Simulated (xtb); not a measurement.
C₂H₇N₂, SMILES C([NH])CN (connectivity only; charge and spin as stated), charge -1, multiplicity 1. All values are semi-empirical tight-binding results from xtb (GFN2-xTB unless named), good for trends rather than for accurate numbers. Coordinates come from a GFN2-xTB optimisation. The spin state was assumed, not searched. The isomer is the one that the SMILES or the coordinates give; other isomers of the formula were not compared. Other conformers were not sampled.

Optimised geometry:

Bonds (Å): N1–C2 1.367, N1–H5 1.038, C2–C3 1.590, C2–H6 1.202, C2–H7 1.105, C3–N4 1.467, C3–H8 1.095, C3–H9 1.104, N4–H10 1.021, N4–H11 1.020. Bond angles (°): C2–N1–H5 108.3, N1–C2–C3 117.8, N1–C2–H6 117.7, N1–C2–H7 109.2, C3–C2–H6 100.6, C3–C2–H7 106.2, H6–C2–H7 103.9, C2–C3–N4 112.3, C2–C3–H8 109.2, C2–C3–H9 107.4, N4–C3–H8 108.1, N4–C3–H9 112.0, H8–C3–H9 107.8, C3–N4–H10 106.8, C3–N4–H11 110.3, H10–N4–H11 106.8.
Charge -1, spin multiplicity 1.

```json
{
  "orbital_gap": "6.57 eV",
  "zero_point_energy": "55.9 kcal/mol",
  "G − E(el) at 298.15 K (modified RRHO)": "38.5 kcal/mol",
  "static polarisability (D4 model)": "51.0 bohr³",
  "solvation energy, GFN2-xTB/ALPB(water)": "-71.1 kcal/mol",
  "solvation energy, GFN2-xTB/ALPB(ch2cl2)": "-59.7 kcal/mol"
}
```

Q: Give the IR lines (harmonic; lines under 4 % of the strongest left out, lines within 3 cm⁻¹ merged). (An estimate is asked for; the answer gives what the named calculation found.)

A: ν (cm⁻¹): 190 (w), 367 (m), 497 (w), 752 (w), 945 (m), 1013 (m), 1050 (vs), 1083 (m), 1210 (w), 1301 (w), 1338 (m), 1413 (m), 1419 (w), 1565 (w), 1729 (vs), 2781 (m), 2802 (s), 2929 (m), 3049 (s), 3274 (w), 3296 (w) (against the strongest line: vs over 80 %, s over 45 %, m over 15 %, w over 4 %, vw less)

Computed atomic charges and the Wiberg bond orders between heavy atoms:
charges (e) N1 -0.67, C2 0.11, C3 0.01, N4 -0.36, H5 -0.03, H6 -0.17, H7 -0.06, H8 -0.01, H9 -0.04, H10 0.12, H11 0.09. Bond orders N1–C2 1.21, C2–C3 0.90, C3–N4 1.00.
